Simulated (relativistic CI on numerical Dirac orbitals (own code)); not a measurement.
Level scheme of Am⁶³⁺

Computed by Dirac-Coulomb-Breit CI, separate exchange-only KLI orbitals for each configuration, model QED (radiative potential, 1s self-energy scaled to tabulated hydrogen-like ionisation energies), unscaled Slater integrals (own radial code, finite nucleus).

CI space (outside the closed core [Ar] 3d10): 4s²4p², 4s²4p4d, 4s4p³, 4s²4d², 4p⁴, 4s²4p4f, 4s4p²4d, 4s²4f², 4s4p²4f, 4p²4d², 4s²4d4f, 4s4p4d², 4p³4d, 4p²4f², 4s4p4d4f, 4p³4f. Levels of other configurations are missing.

| No. | Configuration | Term | J | E (eV) | % | Next component (%) |
| --- | --- | --- | --- | --- | --- | --- |
| 41 | 4s4p²(3P)<4P>4d | ⁵F | 3 | 1108.92 | 42 | 36 ³F |
| 42 | 4s4p²(1S)<2S>4f | ³F° | 4 | 1115.77 | 38 | 18 ⁵D° |
| 43 | 4s4p²(3P)<4P>4f | ³G° | 3 | 1121.25 | 25 | 24 ³F° |
| 44 | 4s4p²(1D)<2D>4d | ³G | 4 | 1121.44 | 32 | 28 ³F |
| 45 | 4s4p²(3P)<2P>4d | ³F | 2 | 1132.21 | 63 | 12 ³P |
| 46 | 4s4p²(3P)<4P>4d | ³D | 3 | 1137.10 | 29 | 20 ¹F |
| 47 | 4s4p²(1D)<2D>4d | ³P | 1 | 1138.22 | 20 | 18 ³D |
| 48 | 4s4p²(1D)<2D>4d | ³D | 2 | 1139.96 | 31 | 22 ³P |
| 49 | 4s4p²(3P)<2P>4d | ³D | 1 | 1141.68 | 38 | 20 ⁵P |
| 50 | 4s4p²(1D)<2D>4d | ³G | 3 | 1142.12 | 36 | 24 ³F |
| 51 | 4s4p²(1D)<2D>4d | ³D | 1 | 1160.79 | 42 | 23 ³P |
| 52 | 4s4p²(3P)<2P>4d | ³F | 2 | 1164.48 | 32 | 22 ¹D |
| 53 | 4s4p²(1D)<2D>4d | ³P | 0 | 1165.00 | 71 | 14 ¹S |
| 54 | 4s4p²(3P)<4P>4d | ⁵D | 4 | 1176.13 | 47 | 34 ⁵F |
| 55 | 4s4p²(1D)<2D>4d | ³G | 5 | 1191.69 | 62 | 37 ⁵F |
| 56 | 4s4p²(3P)<4P>4d | ³P | 2 | 1192.72 | 36 | 17 ⁵P |
| 57 | 4s4p²(3P)<4P>4d | ³F | 3 | 1201.01 | 42 | 20 ⁵P |
| 58 | 4s4p²(1D)<2D>4d | ³D | 3 | 1207.54 | 61 | 11 ¹F |
| 59 | 4s4p²(3P)<4P>4d | ³P | 1 | 1208.45 | 36 | 31 ³D |
| 60 | 4s4p²(1D)<2D>4d | ¹G | 4 | 1210.77 | 40 | 38 ³F |
| 61 | 4s4p²(1D)<2D>4d | ¹D | 2 | 1211.74 | 32 | 21 ³P |
| 62 | 4s4p²(3P)<2P>4d | ³D | 3 | 1217.91 | 42 | 27 ³F |
| 63 | 4s4p²(3P)<2P>4d | ³F | 4 | 1220.36 | 56 | 28 ³G |
| 64 | 4s4p²(3P)<4P>4d | ³D | 1 | 1221.70 | 39 | 30 ¹P |
| 65 | 4s²4d² | ³F | 2 | 1227.94 | 64 | 19 ¹D |
| 66 | 4s4p²(1D)<2D>4d | ³S | 1 | 1230.73 | 29 | 26 ³P |
| 67 | 4s4p²(3P)<4P>4d | ³P | 0 | 1231.43 | 51 | 40 ¹S |
| 68 | 4s4p²(1D)<2D>4d | ³D | 2 | 1232.70 | 41 | 25 ¹D |
| 69 | 4s4p²(1D)<2D>4d | ¹F | 3 | 1234.69 | 44 | 31 ³F |
| 70 | 4s4p²(3P)<2P>4d | ³P | 2 | 1237.89 | 42 | 21 ³F |
| 71 | 4s²4d² | ³P | 0 | 1241.19 | 60 | 29 ¹S |
| 72 | 4s4p³(2P°) | ³P° | 2 | 1273.49 | 50 | 19 ⁵S° |
| 73 | 4p³(2P°)4d | ³D° | 2 | 1291.95 | 29 | 28 ³F° |
| 74 | 4s²4d² | ³F | 3 | 1292.22 | 62 | 15 4s²4p4f ³F |
| 75 | 4s²4d² | ¹G | 4 | 1294.13 | 45 | 21 4s²4p4f ³G |
| 76 | 4s4p³(2P°) | ¹P° | 1 | 1296.69 | 34 | 24 ³D° |
| 77 | 4p³(2P°)4d | ³P° | 0 | 1297.19 | 59 | 22 ⁵D° |
| 78 | 4s²4d² | ³P | 2 | 1300.01 | 31 | 21 ¹D |
| 79 | 4p³(2P°)4d | ³D° | 1 | 1301.74 | 32 | 26 ³P° |
| 80 | 4p³(2P°)4d | ³F° | 3 | 1303.04 | 27 | 21 ³G° |
| 81 | 4s²4d² | ³P | 1 | 1305.66 | 92 | 3 4s4p²4d ³P |
| 82 | 4s²4d² | ³F | 3 | 1307.77 | 30 | 28 4s²4p4f ³F |
| 83 | 4s²4p4f | ³D | 2 | 1311.22 | 37 | 34 ³F |
| 84 | 4s²4p4f | ³D | 1 | 1312.40 | 97 | 1 4s²4d² ³P |
| 85 | 4s²4p4f | ³F | 4 | 1318.96 | 42 | 33 ³G |

Energies count from the lowest computed level; ° marks odd parity. Percentages are summed over parent terms; the parents shown are those of the largest component, closed shells are left out there, and <> holds an intermediate term.

The mean weight of the leading LS term, summed over parents, in these 45 levels is 44 %, and that of the leading jj configuration (from the same eigenvectors) 90 %, so the LS labels are nominal.

At this charge energies of transitions that change n are usually good to better than 1 %, and those within a shell (Δn = 0) to a few per cent.

LS names give the leading component of a level, which can be under half, so a name can repeat, a term be missing and a line seem to break the LS rules.

Timing: the calculation behind this took 1 s on one thread (processor not recorded).
